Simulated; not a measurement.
Ac XI, configuration [Xe] 4f14 5d10 6s1.

All-electron calculation, non-relativistic Kohn-Sham, TPSS, spin-polarised, spherical densities, point nucleus; open shells are filled with parallel spins first (spin-orbit coupling, left out, can overturn this in heavy ions); meta-GGA in the generalised Kohn-Sham scheme; relativity is left out, which matters for an element this heavy. Program: a radial shooting solver on a logarithmic mesh with Libxc functionals.

Energy parts (eV):
total: -644991.59
kinetic: 644864.57
electron-nucleus: -1520315.69
Hartree: 241556.39
exchange-correlation: -11096.87

Orbitals (lengths in bohr, moments of r in powers of bohr; r(90%) holds 90 % of the orbital's charge):
1s up: occ. 1; eigenvalue (eV) -93930.61; <r> 0.01699; r(90%) 0.0302; <1/r> 88.46
1s down: occ. 1; eigenvalue (eV) -93930.55; <r> 0.01699; r(90%) 0.0302; <1/r> 88.46
2s up: occ. 1; eigenvalue (eV) -16269.03; <r> 0.07121; r(90%) 0.109; <1/r> 20.94
2s down: occ. 1; eigenvalue (eV) -16268.99; <r> 0.07121; r(90%) 0.109; <1/r> 20.94
2p up: occ. 3; eigenvalue (eV) -15719.88; <r> 0.06009; r(90%) 0.0969; <1/r> 20.98
2p down: occ. 3; eigenvalue (eV) -15719.84; <r> 0.06009; r(90%) 0.0969; <1/r> 20.98
3s up: occ. 1; eigenvalue (eV) -4141.239; <r> 0.1778; r(90%) 0.259; <1/r> 8.220
3s down: occ. 1; eigenvalue (eV) -4141.200; <r> 0.1778; r(90%) 0.259; <1/r> 8.220
3p up: occ. 3; eigenvalue (eV) -3875.556; <r> 0.1688; r(90%) 0.251; <1/r> 8.179
3p down: occ. 3; eigenvalue (eV) -3875.515; <r> 0.1688; r(90%) 0.251; <1/r> 8.179
3d up: occ. 5; eigenvalue (eV) -3381.120; <r> 0.1465; r(90%) 0.226; <1/r> 8.123
3d down: occ. 5; eigenvalue (eV) -3381.085; <r> 0.1465; r(90%) 0.226; <1/r> 8.123
4s up: occ. 1; eigenvalue (eV) -1114.874; <r> 0.3818; r(90%) 0.544; <1/r> 3.694
4s down: occ. 1; eigenvalue (eV) -1114.821; <r> 0.3818; r(90%) 0.544; <1/r> 3.694
4p up: occ. 3; eigenvalue (eV) -993.7936; <r> 0.3821; r(90%) 0.550; <1/r> 3.613
4p down: occ. 3; eigenvalue (eV) -993.7349; <r> 0.3821; r(90%) 0.550; <1/r> 3.613
4d up: occ. 5; eigenvalue (eV) -769.3017; <r> 0.3802; r(90%) 0.561; <1/r> 3.455
4d down: occ. 5; eigenvalue (eV) -769.2349; <r> 0.3802; r(90%) 0.561; <1/r> 3.456
4f up: occ. 7; eigenvalue (eV) -460.7393; <r> 0.3714; r(90%) 0.576; <1/r> 3.202
4f down: occ. 7; eigenvalue (eV) -460.6634; <r> 0.3714; r(90%) 0.576; <1/r> 3.202
5s up: occ. 1; eigenvalue (eV) -335.3393; <r> 0.7986; r(90%) 1.12; <1/r> 1.685
5s down: occ. 1; eigenvalue (eV) -335.1243; <r> 0.7981; r(90%) 1.12; <1/r> 1.686
5p up: occ. 3; eigenvalue (eV) -289.7601; <r> 0.8347; r(90%) 1.18; <1/r> 1.598
5p down: occ. 3; eigenvalue (eV) -289.5059; <r> 0.8338; r(90%) 1.18; <1/r> 1.599
5d up: occ. 5; eigenvalue (eV) -210.6864; <r> 0.9299; r(90%) 1.34; <1/r> 1.408
5d down: occ. 5; eigenvalue (eV) -210.2819; <r> 0.9274; r(90%) 1.34; <1/r> 1.411
6s up: occ. 1; eigenvalue (eV) -140.9124; <r> 1.585; r(90%) 2.20; <1/r> 0.8258
6s down: occ. 0; eigenvalue (eV) -139.3708; <r> 1.585; r(90%) 2.20; <1/r> 0.8249
6p up: occ. 0; eigenvalue (eV) -125.0207; <r> 1.693; r(90%) 2.36; <1/r> 0.7708
6p down: occ. 0; eigenvalue (eV) -123.5480; <r> 1.694; r(90%) 2.35; <1/r> 0.7693
7s up: occ. 0; eigenvalue (eV) -79.4292; <r> 2.680; r(90%) 3.67; <1/r> 0.4938

The highest occupied level is 6s up at -140.91 eV. Summed over all electrons, <r^2> = 24.40 bohr^2, which gives a Langevin (diamagnetic) susceptibility term of -19.3 x 10^-6 cm^3/mol. For comparison, the ionisation energy in NIST's Atomic Spectra Database is 161 eV (theoretical). In exact Kohn-Sham theory the highest level is minus the ionisation energy, but local and semilocal functionals leave it too shallow, through self-interaction and a potential that decays too fast; potentials with the right tail come closer. The spin density at the nucleus is 98.13 e/bohr^3 (1s 0.27, 2s 0.11, 3s 0.07, 4s 0.02, 5s -0.17, 6s 97.84). The density falls to 0.001 e/bohr^3 at r = 2.63 bohr. Virial ratio -V/T = 2.00020.

The run behind this took 0.25 s of wall time on one thread (processor not recorded).
